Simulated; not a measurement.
C₄H₉O₂Si, charge +1, singlet, geometry from GFN2-xTB (a state made from the parent by changing its charge), with bond 8-1 at 1.8 times its length; SC-NEVPT2/STO-3G, CASSCF(6,4).

Input for the program:
Input:
```yaml
crystal:
  periodic: [false, false, false]
  atoms:
    - {symbol: C, position_ang: [-2.79271159, -0.69444662, 0.03638591]}
    - {symbol: C, position_ang: [-1.54641956, -1.15417692, 0.14272447]}
    - {symbol: Si, position_ang: [-0.01862376, -0.10990661, 0.01661561]}
    - {symbol: O, position_ang: [1.47551872, -0.57044977, 0.13089995]}
    - {symbol: C, position_ang: [2.33945546, -1.67656822, 0.33381650]}
    - {symbol: O, position_ang: [-0.29432980, 1.40526607, -0.23259673]}
    - {symbol: C, position_ang: [0.30495471, 2.67814046, -0.42241790]}
    - {symbol: H, position_ang: [-3.19613398, 1.17715527, -0.27283769]}
    - {symbol: H, position_ang: [-3.63764218, -1.35941364, 0.12032521]}
    - {symbol: H, position_ang: [-1.38961284, -2.21420744, 0.31630634]}
    - {symbol: H, position_ang: [2.16623755, -2.11345041, 1.31634769]}
    - {symbol: H, position_ang: [3.36008961, -1.30014330, 0.27455511]}
    - {symbol: H, position_ang: [2.17993837, -2.42738348, -0.43877221]}
    - {symbol: H, position_ang: [1.38825411, 2.62495077, -0.34080594]}
    - {symbol: H, position_ang: [0.02298077, 3.03694886, -1.41202133]}
    - {symbol: H, position_ang: [-0.09386303, 3.34983641, 0.33737172]}
basis:
  gaussian:
    orbitals: STO-3G
total_charge: 1
magnetization: {spin_polarized: false}
correlation: {method: sc_nevpt2, electrons: all, active_space: {window: {electrons: 6, orbitals: 4}}}
```

What the program printed (banner, timings and long lists left out):

```
Functional definition: HF
648 factors; integrals over basis functions are off by at most 5.1e-5 eV
mean field evaluation 1: about -15990.1170 eV, gradient 3.1e1 eV
mean field evaluation 2: about -15990.3607 eV, gradient 3.1e1 eV
mean field evaluation 4: about -15993.8113 eV, gradient 2.0e0 eV
mean field evaluation 8: about -15993.8294 eV, gradient 9.2e-5 eV
mean field -15993.82941507 eV, -587.7623899967 hartree, gradient 2.0e-6 eV, S^2 0.000000; 0 other end points of the search recorded, 0 dependent functions left out; unrestricted orbitals would lower it
reference -15993.82941507 eV, -587.7623899967 hartree; 31, 31 occupied and 17, 17 virtual orbitals, 648 factors
state -15996.05046770 eV, -587.8440121755 hartree
state -15996.05046770 eV, -587.8440121755 hartree; corrected -16005.06552059 eV, -588.1753092586 hartree
state -15994.88846328 eV, -587.8013093008 hartree
state -15994.88846328 eV, -587.8013093008 hartree; corrected -16004.22087627 eV, -588.1442691522 hartree
state -15996.05046770 eV, -587.8440121755 hartree; corrected -16005.06552059 eV, -588.1753092586 hartree
WARN: 1 active orbitals are nearly empty or full. The corrections depend on them more than the energy does, and are more stable in an active space without them
Total energy: -16005.06552059 eV, -588.1753092586 hartree
```
